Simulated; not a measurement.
Consider the ligand exchange at the Sn–Br bond: `[CH3][SnH]([F])[Br]` + `CCO` → `CC[O][SnH]([CH3])[F]` + HBr.

Isolated molecules relaxed with PBE0-D4/def2-TZVP; ΔE leaves out vibrations. CCSD(T)/CBS is the MP2 limit (def2-TZVPP, def2-QZVPP) plus CCSD(T) − MP2 in def2-TZVPP, frozen cores. Elements past krypton have def2 core potentials. For Br, Sn outer-core shells are correlated without core-valence functions, which leaves a few kJ/mol of doubt a bond. Scalar relativity is left out up to krypton. Each species was taken in one conformer, which may not be the lowest.

| species | CCSD(T)/CBS(def2) energy (Eh) |
| --- | --- |
| `[CH3][SnH]([F])[Br]` | -2927.68269 |
| `CCO` | -154.88256 |
| `CC[O][SnH]([CH3])[F]` | -508.61556 |
| HBr | -2573.91920 |

Task: Work out ΔE.

Result: ΔE = (-508.61556) + (-2573.91920) − (-2927.68269) − (-154.88256) = 0.03049 Eh = +0.83 eV.

Largest T1 diagnostic among the species: 0.013.

The D4 term adds −0.06 eV with B3LYP and −0.04 eV with PBE0; it sums over pairs of atoms, weighted by their polarisabilities, and B3LYP, whose exchange is more repulsive, gets the larger term. In def2-TZVPP, CCSD(T) changes the Hartree–Fock value by −0.25 eV (the triples alone add −0.03 eV) and MP2 changes it by −0.22 eV.

B3LYP here is the variant with VWN-RPA as its local correlation; programs differ in this.

Wall times of runs on species here (2 to 15 atoms): PBE0-D4/def2-TZVPP single point (4 runs), 0.5 to 9 s each on 2 to 4 threads, plus one NVIDIA H100 GPU for one of the runs; PBE0-D4/def2-TZVP vibrational analysis (3 runs), 3.5 s to 2.2 min each on 2 to 4 threads. The processor was AMD EPYC 7R13 (where recorded). Some hosts and some GPUs were shared, so the times are rough. The program was a development build.
